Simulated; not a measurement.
Basis sets compared for `Sc1cc2sc(-c3cc4sc(-c5cc6sc(S)cc6s5)cc4s3)cc2s1`. The state is a singlet with charge 0. Geometry PBE-D4/def2-SVP. The program on 2 threads of AMD EPYC 7R13 on a shared host and a share (18 GiB) of an NVIDIA H100 80GB HBM3; times are rough, and most runs start from earlier orbitals.

Cartesian coordinates in Å:
```
S -6.734 -0.428 -7.576
C -5.492 -0.341 -6.329
C -5.354 0.658 -5.372
C -4.322 0.348 -4.448
S -3.627 1.151 -3.067
C -2.462 -0.160 -2.836
C -1.519 -0.094 -1.747
C -1.416 0.873 -0.745
C -0.359 0.589 0.151
S 0.290 1.355 1.574
C 1.518 0.093 1.748
C 2.461 0.159 2.837
C 2.609 1.162 3.796
C 3.664 0.875 4.698
S 4.363 1.677 6.076
C 5.494 0.343 6.328
S 6.736 0.431 7.574
C 5.356 -0.656 5.371
C 4.323 -0.347 4.447
S 3.628 -1.151 3.067
C 1.415 -0.874 0.746
C 0.357 -0.590 -0.150
S -0.291 -1.357 -1.573
C -2.611 -1.163 -3.794
C -3.665 -0.875 -4.697
S -4.365 -1.677 -6.076
H -5.901 -0.380 -8.660
H -5.968 1.567 -5.365
H -2.091 1.736 -0.677
H 1.981 2.062 3.820
H 5.905 0.379 8.659
H 5.972 -1.564 5.363
H 2.090 -1.737 0.677
H -1.984 -2.064 -3.818
```

Single mean-field runs in def2-SVP, def2-TZVP are fitted with def2-universal-jkfit.

Binding counts from free atoms (S triplet, C triplet, H doublet) in the same basis, without a counterpoise term.

| level | functions | energy (Eh) | HOMO (eV) | LUMO (eV) | binding per atom (eV) | wall time |
| --- | --- | --- | --- | --- | --- | --- |
| PBE-D4/def2-SVP | 436 | -3872.6508 | -4.66 | -2.86 | 5.39 | 11 s |
| PBE0-D4/def2-SVP | 436 | -3872.9254 | -5.48 | -2.39 | 5.22 | 12 s |

Task: Estimate the rows for PBE-D4/def2-TZVP (with forces), PBE0-D4/def2-TZVP.

Result: 
```json
{"level": "PBE-D4/def2-TZVP (with forces)", "functions": "902", "energy (Eh)": "-3874.4944", "HOMO (eV)": "-4.72", "LUMO (eV)": "-2.96", "binding per atom (eV)": "5.33", "wall time": "20 s"}
{"level": "PBE0-D4/def2-TZVP", "functions": "902", "energy (Eh)": "-3874.7588", "HOMO (eV)": "-5.46", "LUMO (eV)": "-2.43", "binding per atom (eV)": "5.17", "wall time": "21 s"}
```
